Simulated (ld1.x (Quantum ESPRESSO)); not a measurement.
# Au: PAW pseudisation with BLYP, scalar-relativistic reference atom.

ld1.x (Quantum ESPRESSO) 7.5 was run on this input:

```
&input
   title='Au', zed=79., rel=1, dft='BLYP', iswitch=3,
   config='[Xe] 4f14 5d10 6s0 6p0',
   nld=4, rlderiv=4.10, eminld=-9.0, emaxld=5.0, deld=0.04
 /
 &inputp
   pseudotype=3, lpaw=.true., tm=.true., lloc=-1, rcloc=2.40,
   nlcc=.true.,
   which_augfun='PSQ', rmatch_augfun_nc=.true.,
   file_pseudopw='Au.UPF', file_wfcaegen='ae.wfc', file_wfcncgen='nc.wfc', file_beta='beta', file_chi='chi', file_wfcusgen='us.wfc'
 /
8
6S  1  0   0.00   0.00  1.45  1.90  0.0
6S  1  0   0.00  -0.60  1.45  1.90  0.0
6P  2  1   0.00   0.00  2.85  3.80  0.0
6P  2  1   0.00   0.30  2.85  3.80  0.0
5D  3  2  10.00   0.00  1.60  2.05  0.0
5D  3  2   0.00   1.75  1.60  2.05  0.0
4F  4  3  14.00   0.00  0.90  1.10  0.0
4F  4  3   0.00  -4.00  0.90  1.10  0.0
 &test
   configts(1)='4f14 5d10 6s0 6p0'
 /
```

Command:

```bash
ld1.x < Au.in > Au.out
```

Resulting log (shortened: banner, matrices, multipoles, cross overlaps and the repeated all-electron block are left out):

```
Program LD1 v.7.5
     --------------------------- All-electron run ----------------------------

     Au
     scalar relativistic calculation

     atomic number is 79.00
     dft =BLYP   lsd =0 sic =0 latt =0  beta=0.20 tr2=1.0E-14
     Exchange-correlation= BLYP
                           (   1   3   1   3   0   0   0)
     mesh =1279 r(mesh) = 100.03820 a.u. xmin = -7.00 dx = 0.01250
     1 Ry =  13.60569312 eV, c = 137.03599908

     n l     nl                  e(Ry)          e(Ha)          e(eV)
     1 0     1S 1( 2.00)     -5939.0520     -2969.5260    -80804.9194
     2 0     2S 1( 2.00)     -1048.3795      -524.1898    -14263.9303
     2 1     2P 1( 6.00)      -906.2947      -453.1474    -12330.7682
     3 0     3S 1( 2.00)      -247.9017      -123.9508     -3372.8742
     3 1     3P 1( 6.00)      -206.7019      -103.3509     -2812.3220
     4 0     4S 1( 2.00)       -54.2742       -27.1371      -738.4377
     4 1     4P 1( 6.00)       -40.7679       -20.3840      -554.6756
     3 2     3D 1(10.00)      -162.7282       -81.3641     -2214.0295
     5 0     5S 1( 2.00)        -8.5926        -4.2963      -116.9078
     5 1     5P 1( 6.00)        -5.0189        -2.5095       -68.2859
     4 2     4D 1(10.00)       -24.5663       -12.2832      -334.2417
     4 3     4F 1(14.00)        -6.5805        -3.2903       -89.5327
     5 2     5D 1(10.00)        -1.1207        -0.5603       -15.2473
     6 0     6S 1( 0.00)        -0.9791        -0.4896       -13.3217
     6 1     6P 1( 0.00)        -0.5054        -0.2527        -6.8759

     final scf error:  7.8E-15 reached in  35 iterations

     Etot =  -38025.083347 Ry,  -19012.541674 Ha, -517357.614998 eV

     Ekin =   42558.848052 Ry,   21279.424026 Ha,  579042.626265 eV
     Encl =  -94579.520835 Ry,  -47289.760418 Ha,-1286819.936206 eV
     Eh   =   14721.719177 Ry,    7360.859588 Ha,  200299.193364 eV
     Exc  =    -726.129741 Ry,    -363.064870 Ha,   -9879.498420 eV

     normalization and overlap integrals

     s(1S/1S) =  1.000000  <r> =   0.0169  <r2> =    0.0004  r(max) =   0.0104
     s(2S/2S) =  1.000000  <r> =   0.0711  <r2> =    0.0060  r(max) =   0.0604
     s(2P/2P) =  1.000000  <r> =   0.0642  <r2> =    0.0050  r(max) =   0.0501
     s(3S/3S) =  1.000000  <r> =   0.1838  <r2> =    0.0386  r(max) =   0.1704
     s(3P/3P) =  1.000000  <r> =   0.1851  <r2> =    0.0397  r(max) =   0.1683
     s(4S/4S) =  1.000000  <r> =   0.4070  <r2> =    0.1869  r(max) =   0.3841
     s(4P/4P) =  1.000000  <r> =   0.4336  <r2> =    0.2137  r(max) =   0.4038
     s(3D/3D) =  1.000000  <r> =   0.1677  <r2> =    0.0329  r(max) =   0.1378
     s(5S/5S) =  1.000000  <r> =   0.9267  <r2> =    0.9640  r(max) =   0.8441
     s(5P/5P) =  1.000000  <r> =   1.0729  <r2> =    1.3035  r(max) =   0.9565
     s(4D/4D) =  1.000000  <r> =   0.4584  <r2> =    0.2428  r(max) =   0.4088
     s(4F/4F) =  1.000000  <r> =   0.4988  <r2> =    0.3017  r(max) =   0.3746
     s(5D/5D) =  1.000000  <r> =   1.5815  <r2> =    2.9880  r(max) =   1.2129
     s(6S/6S) =  1.000000  <r> =   2.6529  <r2> =    7.9851  r(max) =   2.2379
     s(6P/6P) =  1.000000  <r> =   3.6549  <r2> =   15.2587  r(max) =   3.0589

     ------------------------ End of All-electron run ------------------------

     --------------------- Generating PAW atomic setup --------------------

      Generating local potential from pseudized AE potential:
      Matching radius rcloc =   2.4000

      Local pseudo, rcloc= 2.412 Estimated cut-off energy=     4.10 Ry

      Computing core charge for nlcc:

       r > 0.28 : true rho core
       r < 0.28 : rho core = a sin(br)/r    a= 198.90  b=   7.17

      Integrated core pseudo-charge :  31.88
      Wfc-us  6S rcutus= 1.879  Estimated cut-off energy=    33.90 Ry
      Wfc-us  6S rcutus= 1.879  Estimated cut-off energy=    11.90 Ry
      Wfc-us  6P rcutus= 3.783  Estimated cut-off energy=     5.45 Ry
      Wfc-us  6P rcutus= 3.783  Estimated cut-off energy=     9.00 Ry
      Wfc-us  5D rcutus= 2.025  Estimated cut-off energy=    28.58 Ry
      Wfc-us  5D rcutus= 2.025  Estimated cut-off energy=    51.28 Ry
      Wfc-us  4F rcutus= 1.111  Estimated cut-off energy=   133.82 Ry
      Wfc-us  4F rcutus= 1.111  Estimated cut-off energy=   219.37 Ry

     Required augmentation: PSQ   radius:    3.800000

     Q pseudized with Bessel functions
     Expected ecutrho=     785.7730 due to l1=  3   l2=  3

     Estimated PAW energy =-1351.634888 Ryd

     ------------------- End of pseudopotential generation -------------------

     Computing logarithmic derivative in   4.10342

       Warning: n=1, l=0 expected 0 nodes, found 1
       Setting wfc to zero for this iteration
       (This warning will only be printed once per wavefunction)

       Zero norm: self consistency problem; state:  3 (l=  0, j=0.0)
     Computing logarithmic derivative in   4.10342
     Computing the partial wave expansion
     R is outside the sphere for l=    0 j= 0.00
     R is outside the sphere for l=    0 j= 0.00
     R is outside the sphere for l=    1 j= 0.00
     R is outside the sphere for l=    1 j= 0.00
     R is outside the sphere for l=    2 j= 0.00
     R is outside the sphere for l=    2 j= 0.00
     R is outside the sphere for l=    3 j= 0.00
     R is outside the sphere for l=    3 j= 0.00

     ---------------------- Testing the pseudopotential ----------------------

     Au
     scalar relativistic calculation

     atomic number is 79.00   valence charge is 25.00
     dft = SLA  LYP  B88  BLYP   lsd =0 sic =0 latt =0  beta=0.20 tr2=1.0E-14
     mesh =1279 r(mesh) = 100.03820 xmin = -7.00 dx = 0.01250

     n l     nl             e AE (Ry)        e PS (Ry)    De AE-PS (Ry)
     4 3     4F   1(14.00)       -6.58053       -6.58053        0.00000
     3 2     5D   1(10.00)       -1.12065       -1.12066        0.00000
     1 0     6S   1( 0.00)       -0.97913       -0.97913        0.00000
     2 1     6P   1( 0.00)       -0.50537       -0.50537        0.00000

     eps = 4.9E-15  iter =  4

     Etot =  -38025.083347 Ry,  -19012.541674 Ha, -517357.614998 eV
     Etotps = -1351.634896 Ry,    -675.817448 Ha,  -18389.929607 eV

     Ekin =    1564.548457 Ry,     782.274228 Ha,   21286.766182 eV
     Encl =   -2819.466063 Ry,   -1409.733031 Ha,  -38360.790018 eV
     Ehrt =     629.412445 Ry,     314.706222 Ha,    8563.592572 eV
     Ecxc =    -726.129735 Ry,    -363.064868 Ha,   -9879.498343 eV
     (Ecc =    -129.173045 Ry,     -64.586523 Ha,   -1757.488814 eV)

     ---------------------- End of pseudopotential test ----------------------
```

The ghost test of this file was not conclusive. Its overlap operator is not positive definite in a basis up to 400 Ry (lowest eigenvalue s -0.01), so the file is unfit for use: the generalised eigenproblem breaks down once the basis is large enough, and its test numbers describe a broken file.

Generation and configuration tests took about 1.6 s on one core of a shared server CPU.
